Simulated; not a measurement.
```yaml
crystal:
  periodic: [false, false, false]
  atoms:
    - {symbol: Ca, position_ang: [-1.988240, 1.027120, 0.587997]}
    - {symbol: Ca, position_ang: [1.691696, 0.738769, 1.396065]}
    - {symbol: Ca, position_ang: [-0.225095, -2.294615, 0.207426]}
    - {symbol: Ca, position_ang: [0.521748, 0.528775, -2.191326]}
    - {symbol: Te, position_ang: [-2.083381, -0.909830, -1.718672]}
    - {symbol: Te, position_ang: [0.278040, 2.824944, -0.254957]}
    - {symbol: Te, position_ang: [-0.643085, -0.651303, 2.697904]}
    - {symbol: Te, position_ang: [2.448317, -1.263849, -0.724426]}
basis:
  gaussian: {orbitals: def2-TZVP}
magnetization: {spin_polarized: true, initial_magnetization: 2}
hamiltonian: {xc: pbe0, dispersion: d4}
scf: {omitted_lower_state_checks: [starts]}
output: {orbitals: {seedname: orbitals}}
```

```sh
$ dft run in.yaml --threads 4 --pin off --events-out ev --progress --plain --max-ram 4787MiB
```

(1) Does this run fit into the memory that it is given?

## Answers

(1) No. It has 344 basis functions, and the program plans for 7 GiB where 5 GiB are given.

The PBE0-D4/def2-TZVP single point behind this (8 atoms in its input) lasted 7.5 s of wall time on 4 threads of Arm Neoverse V1. The host was shared, so the time is rough. The program was a development build.
